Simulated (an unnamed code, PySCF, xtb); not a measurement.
Breaking the B1–H2 bond in CH5BSe (SMILES CB[SeH]) (multiplicity 1 held, fragments rigid). Energies count from the point at 1.189 Å.
Geometry at that point (charge 0, multiplicity 1):
```xyz
8

B     -0.153    -0.553     1.063
H     -1.132    -0.589     1.735
C      1.169    -1.264     1.482
H      0.979    -2.333     1.632
H      1.494    -0.888     2.458
H      2.000    -1.161     0.783
Se    -0.234     0.425    -0.598
H     -1.635     0.865    -0.493
```

Restricted levels (R-, RO-) in cc, def2 and unpolarised 6-31G sets keep to the state of the molecule at rest. U- levels take the lowest unrestricted solution at each point, which mixes spins at long bonds. Active spaces are followed from a long bond inwards. Curves can end on different states.

Frozen-core correlation. Filled d and f shells under p-block atoms count as core. Rows in LANL2DZ carry no dispersion term and start afresh at each structure. LANL2DZ brings its own core potentials from Na on.

Run with the unnamed code (Gaussian orbitals); PySCF for LANL2DZ rows; xtb for the GFN methods. Values without a source in brackets are computed. The GFN methods have no spin term and hold the electronic entropy of 300 K.

| level | energy at R = 3.804 Å (kcal/mol) |
|---|---|
| GFN2-xTB | 120.77 |
| R-HF/cc-pVTZ | 166.45 |
| U-HF/cc-pVTZ | 87.16 |
| U-PBE/cc-pVTZ | 103.70 |
| U-B3LYP/LANL2DZ | 108.46 |
| R-wB97X-V/cc-pVTZ | [?] |
| R-SCS-MP2/cc-pVTZ | [?] |
| R-CCSD/cc-pVTZ | 119.24 |
| FIC-NEVPT4(SD) on CASSCF(2,2)/cc-pVTZ | 107.04 |

At this length R-CCSD ends too high because its closed-shell reference cannot describe the two separating radicals: its 119.24 kcal/mol shows a failure of the method and is not the bond's true energy.

Question: What belongs in the gaps?

Answer: 
- R-wB97X-V/cc-pVTZ, energy at R = 3.804 Å (kcal/mol): 154.86
- R-SCS-MP2/cc-pVTZ, energy at R = 3.804 Å (kcal/mol): 138.03

Doubts at one or more of the structures used: a restricted determinant that unrestricted orbitals would lower (R-HF/cc-pVTZ, R-wB97X-V/cc-pVTZ, R-SCS-MP2/cc-pVTZ, R-CCSD/cc-pVTZ); a spin-contaminated determinant (U-HF/cc-pVTZ, U-PBE/cc-pVTZ, U-B3LYP/LANL2DZ); other coupled-cluster roots lie near (R-CCSD/cc-pVTZ); T1 above 0.05 (R-CCSD/cc-pVTZ).

The unnamed code is a quantum-chemistry and plane-wave program.
